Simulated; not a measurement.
Values are calculated unless marked as measured or tabulated.
Ag+, 46 electrons, occupied as [Kr] 4d10. Code: a radial shooting solver on a logarithmic mesh with Libxc functionals. Model: scalar-relativistic Kohn-Sham, exchange-only LDA, spin-polarised, spherical densities, point nucleus.

Unscreened Slater integrals over Kohn-Sham orbitals (hartree). They are taken over the spin-up orbitals. Empty in this configuration: 5s.

integral,value
"F0(4d,4d)",0.65393
"F2(4d,4d)",0.31763
"F4(4d,4d)",0.20517
"F0(4d,4p)",0.75130
"F2(4d,4p)",0.36078
"G1(4d,4p)",0.45116
"G3(4d,4p)",0.27376
"F0(4d,4s)",0.77506
"G2(4d,4s)",0.32794
"F0(4d,3d)",0.90397
"F2(4d,3d)",0.16693
"F4(4d,3d)",0.072542
"G0(4d,3d)",0.051735
"G2(4d,3d)",0.059751
"G4(4d,3d)",0.045408
"F0(4d,5s)",0.38960
"G2(4d,5s)",0.068575
"F0(4p,4p)",0.89931
"F2(4p,4p)",0.46926
"F0(4p,4s)",0.93936
"G1(4p,4s)",0.63540
"F0(4p,3d)",1.1694
"F2(4p,3d)",0.27592
"G1(4p,3d)",0.087422
"G3(4p,3d)",0.085293
"F0(4p,5s)",0.40513
"G1(4p,5s)",0.022997
"F0(4s,4s)",0.98576
"F0(4s,3d)",1.2597
"G2(4s,3d)",0.10241
"F0(4s,5s)",0.40818
"G0(4s,5s)",0.014898
"F0(3d,3d)",2.6268
"F2(3d,3d)",1.3067
"F4(3d,3d)",0.83307
"F0(3d,5s)",0.42836
"G2(3d,5s)",0.0075791
"F0(5s,5s)",0.31860

Time and hardware: the calculation behind this took 0.2 s of wall time on one thread (processor not recorded).
